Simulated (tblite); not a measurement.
Start geometry of `O(CC=C)[Si@@H](S)C=C` from a force field or distance geometry (Å):
```
atom  x, y, z in Å
C1    -2.8102    1.4694    0.6639
C2    -2.1652    1.0583   -0.4340
C3    -1.2872   -0.1719   -0.4795
O4    -0.0090    0.2571   -0.9171
Si5    1.1979   -0.8904   -0.9710
S6     2.7220   -0.1235   -2.2595
C7     1.9647   -1.2012    0.6534
C8     1.9250   -0.3995    1.7356
H9    -2.7611    0.9341    1.6089
H10   -3.4281    2.3723    0.6372
H11   -2.2436    1.6273   -1.3457
H12   -1.2517   -0.6586    0.5015
H13   -1.7333   -0.8681   -1.1981
H14    0.6696   -2.1489   -1.5478
H15    2.8887    1.0339   -1.5856
H16    2.4998   -2.1434    0.7227
H17    1.3981    0.5535    1.7288
H18    2.4146   -0.6941    2.6548
```

Problem. What comes out of this run: tblite, GFN2-xTB geometry optimisation, gas phase?

Solution. 
```
atom  x, y, z in Å
C1    -2.286    1.058    1.059
C2    -1.610    1.097   -0.074
C3    -1.308   -0.103   -0.917
O4     0.023   -0.084   -1.365
Si5    1.269   -1.003   -0.891
S6     2.821   -0.296   -2.195
C7     1.843   -0.812    0.890
C8     1.269   -0.051    1.811
H9    -2.668    0.133    1.459
H10   -2.494    1.948    1.628
H11   -1.222    2.027   -0.466
H12   -1.518   -1.025   -0.365
H13   -1.940   -0.083   -1.815
H14    1.010   -2.414   -1.187
H15    2.030    0.416   -2.979
H16    2.734   -1.363    1.163
H17    0.383    0.527    1.599
H18    1.656    0.033    2.815
```

The energy falls by 6.6 kcal/mol over 248 L-BFGS steps, the largest force on an atom goes from 2.16 to 0.009 eV/Å, and the atoms move by 0.927 Å rms after alignment. The bond that changes most is Si5–C7 (oxygen-bound silicon to alkene CH carbon), which lengthens by 0.059 Å. Bonds longer at the end by more than 0.005 Å: 2 of 17; shorter: 10. Among the angles that change most is C3–O4–Si5, from 117.0° to 128.9°. Among the dihedrals that turn most is H12–C3–O4–Si5, from 55° to -16°. Rotational constants go from 2101, 756.8, 617.4 to 2198, 843.5, 677.8 MHz. The orientation of the end geometry is arbitrary; only internal coordinates are fixed.

Its GFN2-xTB frequencies are all real (lowest 21 cm⁻¹). One conformer, not necessarily the lowest.

The numbers are calculated, not measured.

Wall times with 18 atoms in the input: GFN2-xTB harmonic vibrations run, 2.2 s; GFN2-xTB geometry optimisation, 6.8 s. They ran on one thread of Intel Xeon at 2.5 GHz. The times give a sense of scale, and aren't a controlled comparison. The hosts were shared with other jobs, which can slow a run.
